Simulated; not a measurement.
`N#CC[SeH]` + `[AlH3]` → `[AlH2][SeH]` + `CC#N`  (formal exchange of groups at the Se–C bond)

Calculated with an electronic-structure code (gas phase, PBE0-D4/def2-TZVP geometries, no zero-point term in ΔE). CCSD(T)/CBS adds triple-zeta CCSD(T) − MP2 to the extrapolated MP2 energy (def2 sets, frozen cores). This one scheme is used for every species. Functionals use def2-TZVPP. B3LYP here is the variant with VWN-RPA as its local correlation; programs differ in this. For Se outer-core shells are correlated without core-valence functions, which leaves a few kJ/mol of doubt a bond. Scalar relativity is left out up to krypton. Each species was taken in one conformer, which may not be the lowest.

`N#CC[SeH]`:

Cartesian coordinates in Å:
```
N -1.699 -1.682 0.819
C -0.950 -0.978 0.304
C -0.006 -0.088 -0.331
Se 0.768 1.105 1.033
H -0.517 0.510 -1.085
H 0.790 -0.669 -0.795
H 1.614 1.802 0.055
```

`[AlH3]`:

```xyz
4

Al    0.000    0.000    0.000
H     1.220   -0.410    0.927
H    -0.789   -1.112   -0.810
H    -0.431    1.522   -0.117
```

`[AlH2][SeH]`:

```xyz
5

Al    0.490   -0.220   -0.455
Se   -0.896   -0.365    1.393
H     1.428   -1.461   -0.725
H     0.445    1.081   -1.352
H    -1.466    0.965    1.140
```

`CC#N`:

Cartesian coordinates in Å:
```
C -0.474 -0.023 0.108
C 0.937 0.046 -0.214
N 2.056 0.100 -0.469
H -1.027 -0.468 -0.721
H -0.626 -0.633 1.000
H -0.865 0.978 0.295
```

| level | ΔE (eV) |
| --- | --- |
| B97M-V | -1.96 |
| B2PLYP | -2.04 |
| revPBE | -2.04 |
| BLYP | -2.00 |
| B3LYP | -2.05 |
| CAM-B3LYP | -2.04 |
| MP2/def2-TZVPP | -2.03 |
| MP2/CBS(def2) | -2.09 |

Task: What does CCSD(T)/CBS give? (Best estimate.)

Result: Computed: -2.07 eV. The listed levels differ from it by 0.11, 0.03, 0.03, 0.07, 0.02, 0.03, 0.04, -0.02 eV.

Largest T1 diagnostic among the species: 0.012.

The D4 term adds +0.04 eV with B3LYP and +0.02 eV with PBE0; it sums over pairs of atoms, weighted by their polarisabilities, and B3LYP, whose exchange is more repulsive, gets the larger term. In def2-TZVPP, CCSD(T) changes the Hartree–Fock value by +0.10 eV (the triples alone add +0.01 eV) and MP2 changes it by +0.08 eV. From PBE to PBE0 (25 % exact exchange), in def2-TZVPP and without D4, ΔE moves by −0.05 eV.

CCSD(T)/CBS has its own doubt, a few kJ/mol and more with outer-core shells, so smaller differences from it don't rank the levels.

Wall-clock times of runs on species here (4 to 7 atoms): PBE0-D4/def2-TZVPP single point (4 runs), 0.35 to 2.9 s each; B97M-V/def2-TZVPP single point (4 runs), 1 to 11 s each; PBE0-D4/def2-TZVP relaxation (4 runs), 1.1 to 20 s each; CCSD(T)/def2-TZVPP single point (4 runs), 0.85 to 77 s each; PBE0-D4/def2-TZVP vibrational analysis (4 runs), 6 to 93 s each. They ran on 2 to 4 threads of Arm Neoverse V2 or Intel Xeon Platinum 8488C (where recorded). Some hosts were shared, and the program was a development build.
